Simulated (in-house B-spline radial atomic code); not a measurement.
A run on Dy⁻ that did not converge. Method: scalar-relativistic (X2C) wB97X, spin-polarised, spherical fractional occupations, Fermi nucleus of rms radius 5.2218 fm; computed with a B-spline radial code for spherical atoms.

Command:
```bash
python run_scf.py task.json out
```
Settings (nuclear radius in fm, mass in u):
```
Z                66
configuration    [Xe] 4f11 6s2
hamiltonian      x2c
method           wb97x
spin_polarised   True
nucleus          fermi
rms_radius       5.2218
atomic_mass      163.92918
speed_of_light   137.035999084
```

First and last ten iterations of the last attempt (damped for 15 steps, keeping 80 % of the old Fock matrix, then DIIS):
```
 iter        energy (Eh)    residual
    1      -12103.193194    7.83e-01
    2      -12101.926065    1.45e+00
    3      -12128.678922    9.25e-01
    4      -12143.273799    5.70e-01
    5      -12150.687931    3.59e-01
    6      -12154.155549    2.38e-01
    7      -12155.653138    1.53e-01
    8      -12156.277435    9.30e-02
    9      -12156.558506    6.92e-02
   10      -12152.249813    2.51e-01
  111      -12149.339983    4.34e-01
  112      -12150.538762    3.60e-01
  113      -12152.597283    2.83e-01
  114      -12154.828662    1.81e-01
  115      -12156.548993    6.14e-02
  116      -12102.758514    6.25e-01
  117      -12102.685671    6.25e-01
  118      -12151.945559    2.20e-01
  119      -12152.735615    1.97e-01
  120      -12156.559307    6.77e-02
 not converged after 120 iterations
```

The smallest residual met was 6.1e-02; the threshold is about 7e-07. No energy from this run should be used.Radii and densities under X2C are those of the two-component orbitals, without the picture-change correction, which makes inner s shells of heavy atoms about 5 % too small.

Cost: the calculation behind this lasted 33 s of wall time on one thread (processor not recorded).
